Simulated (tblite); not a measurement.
Species: C5H7N3.
SMILES with atom numbers: `[CH3:1][CH2:2][c:3]1[cH:4][n:5][n:6][n:7][cH:8]1` (hydrogens: H9, H10, H11 on C1; H12, H13 on C2; H14 on C4; H15 on C8)

Computed with GFN2-xTB (tblite), gas phase: L-BFGS steps from a force-field or distance-geometry start until the largest atomic force falls under 0.01 eV/Å.

Geometry at step 0:
```
atom  x, y, z in Å
C1     -1.9535   -0.0167   -0.4671
C2     -1.0005    0.2320    0.6737
C3      0.4354    0.0417    0.2696
C4      1.0769   -1.1504    0.3152
N5      2.3541   -1.3278   -0.0611
N6      3.0115   -0.2974   -0.5361
N7      2.4742    0.8931   -0.6370
C8      1.2022    1.0628   -0.2367
H9     -1.8639   -1.0363   -0.8552
H10    -2.9981    0.1260   -0.1247
H11    -1.7804    0.6787   -1.2947
H12    -1.1419    1.2379    1.0795
H13    -1.2338   -0.4536    1.5200
H14     0.6003   -2.0582    0.6896
H15     0.8130    2.0761   -0.3568
```

**Question.** Give the atomic forces at this geometry.

**Answer.** 
| atom | Fx (eV/Å) | Fy (eV/Å) | Fz (eV/Å) |
| --- | --- | --- | --- |
| C1 | -0.875 | -0.037 | -0.455 |
| C2 | 0.283 | -0.245 | 1.135 |
| C3 | -1.292 | 0.868 | 0.094 |
| C4 | 1.303 | -2.241 | 0.204 |
| N5 | -0.290 | 1.496 | -0.379 |
| N6 | -0.761 | 0.040 | 0.336 |
| N7 | -0.623 | -1.196 | 0.470 |
| C8 | 1.193 | 1.151 | -0.744 |
| H9 | 0.032 | 0.190 | 0.105 |
| H10 | 0.573 | -0.094 | -0.183 |
| H11 | 0.032 | -0.120 | 0.165 |
| H12 | 0.074 | 0.089 | -0.215 |
| H13 | 0.152 | 0.158 | -0.524 |
| H14 | 0.057 | 0.179 | -0.073 |
| H15 | 0.142 | -0.236 | 0.062 |

The largest, 2.60 eV/Å, acts on C4; the rms over all components is 0.684 eV/Å. The forces sum to zero within rounding, as they must for an isolated molecule in no field.

**Question.** Give the force on C4 in Eh/bohr and in nN.

**Answer.** 2.600 eV/Å ÷ 51.422 = 0.05057 Eh/bohr, and 2.600 eV/Å × 1.602 = 4.17 nN.

**Question.** How far is this geometry from the end of the optimisation?

**Answer.** 0.135 eV above it, and 0.038 Å rms away after alignment. The bonds farthest from their final lengths, with half the difference of the two atoms' forces along the bond (positive lengthens):

```csv
bond,now (Å),final (Å),force along bond (eV/Å)
C3–C4,1.355,1.394,+1.98
C1–C2,1.507,1.531,+0.95
C2–H13,1.114,1.092,-0.74
C1–H10,1.109,1.087,-0.64
N5–N6,1.311,1.290,-0.82
N7–C8,1.344,1.324,-0.89
```

The angle farthest from its final value is H12–C2–H13, 104.9° against 108.7°.

Of the 6 listed bonds off by 0.010 Å or more, this force points towards the final length in 6.

The cost below is that of the whole relaxation. Hardware: an Arm Neoverse V1 with one thread, no GPU (shared host). Cost: 0.19 s wall.
